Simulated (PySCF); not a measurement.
C₂H₃O (SMILES [CH]1CO1), doublet, at a GFN2-xTB geometry.

PySCF was given this input:
```python
from pyscf import gto, scf, dft

mol = gto.M(
    atom='''
C     0.01087352    0.76232142   -0.35451736
O     0.03604346    0.06301074    0.80368470
C     0.04678985   -0.68289431   -0.41305190
H    -0.76746590    1.46394712   -0.59035908
H    -0.84981573   -1.26718433   -0.59441867
H     0.98295372   -1.17741137   -0.63928419
''',
    basis='6-31g**',
    spin=1,
    verbose=5,
)

mf = dft.UKS(mol)
mf.xc = 'camb3lyp'
mf.kernel()
mf.analyze()
```

What does this run give for the HOMO energy, dipole moment, number of basis functions?


| Quantity | Value |
|---|---|
| HOMO energy | -7.36 eV |
| dipole moment | 1.65 D |
| number of basis functions | 57 |

These values belong to the state on which the SCF converged, which isn't shown to be the lowest.
